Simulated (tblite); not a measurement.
C4H11NOSi2.
Numbering: `[O:1]=[C:2]([CH2:3]/[CH:4]=[CH:5]\[SiH3:6])[NH:7][SiH3:8]` (hydrogens: H9, H10 on C3; H11 on C4; H12 on C5; H13, H14, H15 on Si6; H16 on N7; H17, H18, H19 on Si8)

Computed with GFN2-xTB (tblite), gas phase: L-BFGS steps from a force-field or distance-geometry start until the largest atomic force falls under 0.01 eV/Å.

Step 0: E = -669.3490 eV
```
atom  x, y, z in Å  |  force x, y, z in eV/Å
O1      0.9812   -0.0305   -1.3944    0.998   0.002   3.509
C2      0.9775   -0.2202   -0.1435    1.469   0.952  -2.041
C3     -0.2357   -0.9045    0.4048    0.624  -0.736   0.022
C4     -1.1060   -1.1152   -0.8057   -1.116  -0.253   0.206
C5     -2.3233   -0.5898   -0.8724   -0.256  -0.184  -0.661
Si6    -3.0381    0.4621    0.4729   -0.942   0.861  -0.060
N7      2.0572    0.1630    0.6875   -0.694  -0.360  -0.479
Si8     3.4631    0.9683   -0.1156   -1.202   0.350  -0.464
H9      0.0945   -1.8877    0.8150   -0.285   0.490  -0.020
H10    -0.7045   -0.2979    1.1917    0.157  -0.347  -0.324
H11    -0.7905   -1.7225   -1.6487    0.505  -0.003   0.453
H12    -2.9547   -0.7606   -1.7679    0.578   0.077   0.583
H13    -4.5099    0.3966    0.2987    0.260   0.090   0.078
H14    -2.5881    1.8778    0.3568   -0.085  -0.400   0.084
H15    -2.7554   -0.0385    1.8095    0.001  -0.048   0.276
H16     2.0511   -0.0069    1.7438   -0.361   0.176  -2.188
H17     3.1391    1.2611   -1.5381    0.144  -0.228   0.595
H18     3.5623    2.2795    0.5389    0.074  -0.147   0.206
H19     4.6703    0.1753   -0.0406    0.129  -0.291   0.225
```

**Question.** Estimate the geometry and energy of step 1. (The exact step hangs on the optimiser's Hessian estimate; all steps are aligned on step 0, rigid shifts and turns removed.)

**Answer.** E = -669.5914 eV, largest force 2.950 eV/Å
```
atom  x, y, z in Å  |  force x, y, z in eV/Å
O1      0.9955   -0.0305   -1.3443    1.119   0.897  -1.867
C2      0.9985   -0.2066   -0.1726    0.237  -0.486   2.900
C3     -0.2268   -0.9151    0.4051    0.292  -0.060  -0.269
C4     -1.1219   -1.1189   -0.8028   -0.167  -0.477   0.384
C5     -2.3269   -0.5924   -0.8819   -0.523   0.335   0.118
Si6    -3.0515    0.4744    0.4720   -0.489   0.338  -0.058
N7      2.0473    0.1579    0.6807    0.053   0.084  -0.743
Si8     3.4459    0.9733   -0.1222   -0.699   0.033  -0.023
H9      0.0905   -1.8807    0.8147   -0.093   0.085   0.086
H10    -0.7022   -0.3029    1.1871    0.240  -0.352  -0.352
H11    -0.7833   -1.7226   -1.6422    0.399   0.002   0.437
H12    -2.9464   -0.7595   -1.7596    0.226  -0.019   0.077
H13    -4.5062    0.3978    0.2998   -0.008   0.097   0.045
H14    -2.5893    1.8721    0.3580   -0.044  -0.203   0.057
H15    -2.7554   -0.0392    1.8134   -0.055   0.033   0.078
H16     2.0459   -0.0044    1.7125   -0.395   0.049  -1.514
H17     3.1412    1.2579   -1.5296    0.056  -0.152   0.282
H18     3.5633    2.2774    0.5419    0.046  -0.126   0.185
H19     4.6721    0.1711   -0.0373   -0.195  -0.077   0.178
```

The energy changes by -0.2424 eV. The first-order estimate −F·Δx gives -0.5036 eV and the mean of the old and new forces, exact on a quadratic surface, -0.2223 eV. The step makes an angle of 0° with the force vector and moves no atom by more than 0.052 Å.

The cost below is that of the whole relaxation. On Arm Neoverse V1, one thread, no GPU (shared host), this took 2.5 s.
